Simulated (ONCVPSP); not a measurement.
**plutonium (Pu): excitation energies, all-electron against ONCV**

plutonium, optimised norm-conserving Vanderbilt (ONCV), made with ONCVPSP 4.0.1 (LDA (Perdew-Wang 92), fully relativistic). Core [Xe] 4f14 5d10, reference 5f6 6s2 6p6 7s1 7p1. Waves: 6s+7s: rc 2.70 bohr, ncon 4, nbas 8, qcut 4.5 1/bohr, 2 projectors; 6p+7p: rc 2.70 bohr, ncon 4, nbas 7, qcut 5.9 1/bohr, 2 projectors; d scattering state at 0.02 Ha: rc 2.15 bohr, ncon 4, nbas 7, qcut 4.3 1/bohr, 2 projectors, debl 1.7 Ha; 5f: rc 1.80 bohr, ncon 4, nbas 8, qcut 9.7 1/bohr, 1 projector. Local part: polynomial inside 1.60 bohr (lpopt 2, dvloc0 2 Ha). Core correction: Teter function, fcfact 5.5, rcfact 1.3.

Open shells are filled in proportion to 2j + 1.

In the d channel the program set the typed energies aside and used 0.050, 1.750 Ha (j = l + 1/2; the other j can differ).

Energies are relative to the spin-unpolarised reference configuration 5f6 6s2 6p6 7s1 7p1; without spin polarisation the order of configurations can differ from experiment. Not all tests gave a result: 1 of 4 tests not solved or not reliable.

```json
{"valence configuration": "5f6 6s2 6p6 7s2 7p0", "charge": "0", "ΔE all-electron (eV)": "-3.066", "error AE − PS (meV)": "-2.1"}
{"valence configuration": "5f6 6s2 6p6 7s1 7p0", "charge": "+1", "ΔE all-electron (eV)": "3.524", "error AE − PS (meV)": "+0.4"}
{"valence configuration": "5f6 6s2 6p6 7s0 7p0", "charge": "+2", "ΔE all-electron (eV)": "15.513", "error AE − PS (meV)": "+1.3"}
```

Run time: the ONCVPSP run behind this took 10 s of wall time on one thread (processor not recorded).
